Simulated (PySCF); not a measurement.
Diagnose this run.

A core-ionisation job on C2H3ClCuN, SMILES `C[N+]#[C-]->[Cu][Cl]` (singlet state). The calculation used delta-SCF UKS SCAN, pcX-2 on the ionised atom (unc-x2c-TZVPall on a metal), pcseg-1 elsewhere, spin-free X2C (PySCF 2.14.0).

Driver input (Å, PBE0-D3(BJ)/def2-SVP geometry):

```
{"job": {"kind": "xps", "metal_2p": true}, "charge": 0, "multiplicity": 1}
Cu     0.0223     0.0005    -2.6881
C      0.0244    -0.0127    -0.8639
N      0.0198    -0.0162     0.3019
C      0.0146    -0.0185     1.7079
H      0.2911     0.9769     2.0844
H      0.7358    -0.7586     2.0835
H     -0.9885    -0.2756     2.0781
Cl     0.0188     0.0184    -4.7875
```

Output:

```
ground state, core basis on atom 0 (Cu), 170 functions
  cycle   1  E = -2240.62962102  |g| = 8.72e+00
  cycle   2  E = -2180.58353026  |g| = 2.22e+01
  cycle   3  E = -2242.46181278  |g| = 9.39e+00
  cycle   4  E = -2224.74391939  |g| = 7.71e+00
  cycle   5  E = -2247.86149487  |g| = 3.29e+00
  cycle   6  E = -2247.21010954  |g| = 3.28e+00
  cycle   7  E = -2249.00637793  |g| = 1.00e+00
  cycle   8  E = -2249.12585364  |g| = 3.49e-01
  cycle   9  E = -2249.14265868  |g| = 2.34e-01
  cycle  10  E = -2249.14872083  |g| = 7.36e-02
  cycle  11  E = -2249.14968189  |g| = 1.18e-02
  cycle  12  E = -2249.14970353  |g| = 4.18e-03
  cycle  13  E = -2249.14970737  |g| = 2.88e-03
  cycle  14  E = -2249.14970810  |g| = 4.13e-04
  E(ground) = -2249.24883314 Eh
hole in Cu 2p of atom 0
  cycle   1  E = -2213.29751351  |g| = 4.19e+00
  cycle   2  E = -2210.77991893  |g| = 5.67e+00
  cycle   3  E = -2214.10613617  |g| = 1.14e+00
  cycle   4  E = -2213.88316554  |g| = 1.08e+00
  cycle   5  E = -2214.42739088  |g| = 2.57e-01
  cycle   6  E = -2214.44843604  |g| = 9.69e-02
  cycle   7  E = -2214.45312639  |g| = 2.66e-02
  cycle   8  E = -2214.45356567  |g| = 5.07e-03
  cycle   9  E = -2214.45357459  |g| = 1.87e-03
  cycle  10  E = -2214.45357632  |g| = 5.07e-04
  cycle  11  E = -2214.45357920  |g| = 2.46e-04
  E(ion) = -2214.50065255 Eh   <S^2> = 0.7542   hole on atom = 1.000   binding energy = 945.546 eV
  2p3/2 = 938.627 eV   2p1/2 = 959.280 eV
ground state, core basis on atom 1 (C), 137 functions
  cycle   1  E = -2246.22198463  |g| = 2.41e-01
  cycle   2  E = -2245.70344034  |g| = 1.95e+00
  cycle   3  E = -2246.22951668  |g| = 8.54e-02
  cycle   4  E = -2246.22984912  |g| = 6.19e-02
  cycle   5  E = -2246.23063876  |g| = 1.60e-02
  cycle   6  E = -2246.23069096  |g| = 5.34e-03
  cycle   7  E = -2246.23069746  |g| = 1.65e-03
  cycle   8  E = -2246.23069714  |g| = 4.17e-04
  E(ground) = -2246.26798932 Eh
hole in C 1s of atom 1
  cycle   1  E = -2234.88885028  |g| = 1.49e+00
  cycle   2  E = -2228.81238735  |g| = 2.88e+00
  cycle   3  E = -2234.51003947  |g| = 1.19e+00
  cycle   4  E = -2234.51326677  |g| = 1.71e+00
  cycle   5  E = -2235.18353958  |g| = 8.16e-01
  cycle   6  E = -2234.87507451  |g| = 1.20e+00
  cycle   7  E = -2235.30364244  |g| = 7.46e-01
  cycle   8  E = -2235.21117716  |g| = 7.28e-01
  cycle   9  E = -2235.43856616  |g| = 2.52e-01
  cycle  10  E = -2235.46506658  |g| = 7.55e-02
  cycle  11  E = -2235.46756490  |g| = 2.58e-02
  cycle  12  E = -2235.46782293  |g| = 4.99e-03
  cycle  13  E = -2235.46781837  |g| = 8.47e-03
  cycle  14  E = -2235.46786550  |g| = 2.65e-03
  cycle  15  E = -2235.46787785  |g| = 4.57e-04
  E(ion) = -2235.50448218 Eh   <S^2> = 0.8682   hole on atom = 1.000   binding energy = 292.890 eV
ground state, core basis on atom 2 (N), 137 functions
  cycle   1  E = -2246.24207950  |g| = 7.40e-02
  cycle   2  E = -2246.24139620  |g| = 6.45e-02
  cycle   3  E = -2246.23956369  |g| = 1.21e-01
  cycle   4  E = -2246.24189604  |g| = 3.91e-02
  cycle   5  E = -2246.24218230  |g| = 4.42e-03
  cycle   6  E = -2246.24218721  |g| = 7.20e-04
  cycle   7  E = -2246.24218491  |g| = 2.87e-04
  E(ground) = -2246.27770782 Eh
hole in N 1s of atom 2
  cycle   1  E = -2230.56605248  |g| = 1.87e+00
  cycle   2  E = -2220.38179435  |g| = 3.59e+00
  cycle   3  E = -2230.03361486  |g| = 1.41e+00
  cycle   4  E = -2229.65235301  |g| = 2.50e+00
  cycle   5  E = -2231.08579751  |g| = 6.52e-01
  cycle   6  E = -2231.17046972  |g| = 5.19e-01
  cycle   7  E = -2231.24292928  |g| = 3.22e-01
  cycle   8  E = -2231.28463165  |g| = 4.40e-02
  cycle   9  E = -2231.28501565  |g| = 3.40e-02
  cycle  10  E = -2231.28581903  |g| = 5.36e-03
  cycle  11  E = -2231.28583096  |g| = 1.85e-03
  cycle  12  E = -2231.28583497  |g| = 6.46e-04
  cycle  13  E = -2231.28583457  |g| = 2.53e-04
  E(ion) = -2231.32107968 Eh   <S^2> = 0.7975   hole on atom = 1.000   binding energy = 406.991 eV
ground state, core basis on atom 3 (C), 137 functions
  cycle   1  E = -2246.22692858  |g| = 5.68e-02
  cycle   2  E = -2246.22650093  |g| = 5.27e-02
  cycle   3  E = -2246.22494139  |g| = 1.10e-01
  cycle   4  E = -2246.22695012  |g| = 7.78e-03
  cycle   5  E = -2246.22696244  |g| = 2.49e-03
  cycle   6  E = -2246.22696529  |g| = 7.17e-04
  cycle   7  E = -2246.22696463  |g| = 1.09e-04
  E(ground) = -2246.26341720 Eh
hole in C 1s of atom 3
  cycle   1  E = -2234.87448472  |g| = 1.50e+00
  cycle   2  E = -2211.08316363  |g| = 5.89e+00
  cycle   3  E = -2234.58571577  |g| = 1.43e+00
  cycle   4  E = -2232.13020527  |g| = 3.42e+00
  cycle   5  E = -2234.71593090  |g| = 1.42e+00
  cycle   6  E = -2235.25302525  |g| = 7.51e-01
  cycle   7  E = -2235.30983304  |g| = 5.12e-01
  cycle   8  E = -2235.41439570  |g| = 1.41e-01
  cycle   9  E = -2235.41957331  |g| = 1.11e-01
  cycle  10  E = -2235.42438713  |g| = 2.32e-02
  cycle  11  E = -2235.42457968  |g| = 1.19e-02
  cycle  12  E = -2235.42463505  |g| = 1.66e-03
  cycle  13  E = -2235.42463834  |g| = 1.56e-03
  cycle  14  E = -2235.42463891  |g| = 4.87e-04
  E(ion) = -2235.46048691 Eh   <S^2> = 0.7677   hole on atom = 1.000   binding energy = 293.963 eV
ground state, core basis on atom 7 (Cl), 148 functions
  cycle   1  E = -2246.41114284  |g| = 4.87e-01
  cycle   2  E = -2246.41126523  |g| = 5.36e-02
  cycle   3  E = -2246.40986581  |g| = 9.81e-02
  cycle   4  E = -2246.41041363  |g| = 8.24e-02
  cycle   5  E = -2246.41148717  |g| = 7.56e-03
  cycle   6  E = -2246.41149463  |g| = 3.21e-03
  cycle   7  E = -2246.41149726  |g| = 8.78e-04
  cycle   8  E = -2246.41149791  |g| = 2.18e-04
  E(ground) = -2246.43081468 Eh
hole in Cl 1s of atom 7
  cycle   1  E = -2141.28592671  |g| = 5.47e+00
  cycle   2  E = -2141.98296941  |g| = 2.06e+00
  cycle   3  E = -2142.36997993  |g| = 6.80e-01
  cycle   4  E = -2142.32929021  |g| = 7.41e-01
  cycle   5  E = -2142.52629318  |g| = 1.69e-01
  cycle   6  E = -2142.53632676  |g| = 4.49e-02
  cycle   7  E = -2142.53635011  |g| = 4.71e-02
  cycle   8  E = -2142.53719302  |g| = 1.71e-02
  cycle   9  E = -2142.53731073  |g| = 2.19e-03
  cycle  10  E = -2142.53731245  |g| = 7.05e-04
  cycle  11  E = -2142.53731184  |g| = 1.06e-04
  E(ion) = -2142.56582466 Eh   <S^2> = 0.7520   hole on atom = 1.000   binding energy = 2826.310 eV
hole in Cl 2p of atom 7
  cycle   1  E = -2238.42407985  |g| = 1.72e+00
  cycle   2  E = -2238.57995800  |g| = 1.17e+00
  cycle   3  E = -2238.86304680  |g| = 3.04e-01
  cycle   4  E = -2238.83219008  |g| = 4.19e-01
  cycle   5  E = -2238.89524702  |g| = 5.50e-02
  cycle   6  E = -2238.89600005  |g| = 3.24e-02
  cycle   7  E = -2238.89627356  |g| = 2.00e-02
  cycle   8  E = -2238.89644795  |g| = 2.51e-03
  cycle   9  E = -2238.89645116  |g| = 6.95e-04
  cycle  10  E = -2238.89645036  |g| = 1.20e-04
  E(ion) = -2238.92472835 Eh   <S^2> = 0.7517   hole on atom = 1.001   binding energy = 204.251 eV
  2p3/2 = 203.674 eV   2p1/2 = 205.328 eV
```

The program numbers atoms from 0. E(ground) and E(ion) are re-evaluated on a finer grid than the cycles, so they differ from the last cycles; that is no fault. The 2p3/2 and 2p1/2 values come from a spin–orbit splitting computed afterwards; their 2:1 mean is the average over the three 2p orbitals and can differ from the one hole solved.

Do all binding energies of this run deserve the same trust?

No. Every hole passed the driver's convergence checks (|g| < 5e-4, core orbital emptied to over 0.9), but ⟨S²⟩ is 0.868 for C1s on atom 1, against 0.75 for a pure doublet, so the unrestricted ion state holds higher spin components.

What would you do next?

Recompute such holes with a restricted open-shell or spin-projected scheme and compare; until then these binding energies are doubtful.

Time and hardware: the PySCF run behind this (8 atoms in its input) took 35 s on one thread of Arm Neoverse V2, with a peak memory of 0.55 GiB. The host was shared with other jobs, which can slow a run.
